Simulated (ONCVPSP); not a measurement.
## Building the ONCV potential for magnesium (Mg) (PBE, scalar-relativistic).

ONCVPSP 4.0.1 input, shortened (lines: element, Z, core and valence counts, functional; n l f; lmax; l rc ep ncon nbas qcut; lloc lpopt rc5 dvloc0; l nproj debl; icmod fcfact rcfact), PBE, scalar-relativistic:

```
  Mg 12.00    3    1        4      upf
    1    0    2.00
    2    0    2.00
    2    1    6.00
    3    0    2.00
    2
    0    2.70    0.00    4    8    2.90
    1    2.65    0.14    5    9    3.60
    2    2.90    0.28    3    7    3.90
    4    5    1.70    2.00
    0    2    3.90
    1    2    1.90
    2    1    0.70
    0    0.00    0.00
```

In the p channel the program set the typed energies aside and used 0.050, 1.950 Ha.

All-electron outer shells of the reference configuration (PBE, scalar-relativistic, ld1.x):

```
shell  level (eV)  outermost node (bohr)  outermost maximum (bohr)
   2p      -46.61                      –                      0.48
   3s       -4.70                   0.90                      2.56
```

What the tests gave:

```
Cutoffs needed      : 3.0 Ha and 4.3 Ha (the cutoffs (Ha) at which the residual kinetic energy of the hardest occupied pseudo-wave falls to 1 and 0.1 mHa per electron) The cutoffs count occupied waves only; projector 2 of the s channel, the hardest unoccupied one, needs 31 Ha at the loose tolerance.
Ghost test          : no bound ghost flagged; GHOST(+) flagged for s at 133.9 eV
Configuration tests : 1 of 4 tests not solved or not reliable
```

Generation and tests took about 2.7 s on one core of a shared server CPU.
